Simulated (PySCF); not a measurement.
Species: W(AsH3)(CO)5, C₅H₃AsO₅W (singlet state).
SMILES: `[O+]#[C-]->[W](<-[AsH3])(<-[C-]#[O+])(<-[C-]#[O+])(<-[C-]#[O+])<-[C-]#[O+]`

The closed-shell ground state was solved at several levels (PySCF, density fitting, gas phase). Geometry: PBE0-D3(BJ)/def2-SVP; no solvent, vibrations or thermal averaging. Atoms past krypton carry effective core potentials; spin–orbit coupling is left out.

```tsv
level	basis functions	HOMO (eV)	LUMO (eV)	gap (eV)	dipole (D)
KT2/pcSseg-1 (def2-TZVP on W)	266	-5.93	-2.72	3.21	4.23
PBE0/pcSseg-1 (def2-TZVP on W)	266	-6.66	-1.91	4.75	4.36
```

Q: Estimate the row for CAM-B3LYP/def2-SVPD, a basis of 312 functions; the other rows only guide the guess.

A: HOMO -7.69 eV, LUMO -1.03 eV, gap 6.66 eV, dipole 4.42 D.

Q: Over all these levels, which gives the widest orbital gap and which the narrowest?

A: CAM-B3LYP/def2-SVPD (range-separated hybrid) has the widest, 6.66 eV, and KT2/pcSseg-1 (def2-TZVP on W) (GGA) the narrowest, 3.21 eV. Functional and basis both differ between the two, so the spread mixes both effects.

Q: How far do the dipole and the HOMO energy spread over the levels?

A: The dipole runs from 4.23 to 4.42 D (mean 4.34 D) and the HOMO from -7.69 to -5.93 eV.

Wall times with 15 atoms in the input: KT2/pcSseg-1 W:def2-TZVP NMR shielding, 5 min; PBE0/pcSseg-1 W:def2-TZVP NMR shielding, 5.1 min; TDDFT CAM-B3LYP/def2-SVPD, 30 min. They ran on one thread of Intel Xeon at 2.5 GHz. This isn't a like-for-like benchmark. The hosts were shared with other jobs, which can slow a run.
